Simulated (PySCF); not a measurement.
## The 5-electron isoelectronic series, spin-free X2C

Calculated with PySCF 2.14 from differences of total energies of unrestricted determinants, without spin-orbit coupling. Each ion has its own even-tempered basis scaled to its charge (17s13p5d5f4g for the first); frozen: nothing. Ionisation energies in eV, correlation energies of the ion in mhartree.

| ion | configuration | UHF | LDA | PBE | PBE0 | r2SCAN | MP2 (all electrons) | E_corr MP2 | NIST (with spin-orbit, Breit and QED) |
| --- | --- | --- | --- | --- | --- | --- | --- | --- | --- |
| Db¹⁰⁰⁺ | [He] 2s2 2p1 (2P) | 38650.9 | 38633.0 | 38654.7 | 38654.0 | 38660.8 | 38651.5 | -291.1 | 44500 ± 500 (t) |
| Sg¹⁰¹⁺ | [He] 2s2 2p1 (2P) | 39491.8 | 39473.7 | 39495.7 | 39495.0 | 39501.9 | 39492.4 | -294.9 | 45700 ± 500 (t) |
| Bh¹⁰²⁺ | [He] 2s2 2p1 (2P) | 40344.2 | 40325.8 | 40348.2 | 40347.4 | 40354.5 | 40344.8 | -299.0 | 46900 ± 500 (t) |
| Hs¹⁰³⁺ | [He] 2s2 2p1 (2P) | 41208.7 | 41190.1 | 41212.8 | 41212.0 | 41219.1 | 41209.3 | -303.4 | 48100 ± 500 (t) |
| Mt¹⁰⁴⁺ | [He] 2s2 2p1 (2P) | 42085.3 | 42066.4 | 42089.5 | 42088.7 | 42095.9 | 42085.9 | -308.1 | 49400 ± 600 (t) |
| Ds¹⁰⁵⁺ | [He] 2s2 2p1 (2P) | 42974.2 | 42955.2 | 42978.6 | 42977.7 | 42985.1 | 42974.9 | n/a | 50700 ± 600 (t) |

Each ion has its own basis, which adds noise of up to about 0.1 % along the series.

NIST values marked (s) are semi-empirical, (t) theoretical. Open shells are high-spin determinants of the terms that Hund's rules give.

MP2 underrates the 2s², 2p² near-degeneracy of four-electron ions.

Spin-orbit coupling of the open shells is absent from the calculated values and included in NIST's; it grows fast with Z.

At high Z the X2C-1e correlation energies are inflated by the missing two-electron picture change in the 1s pairs.
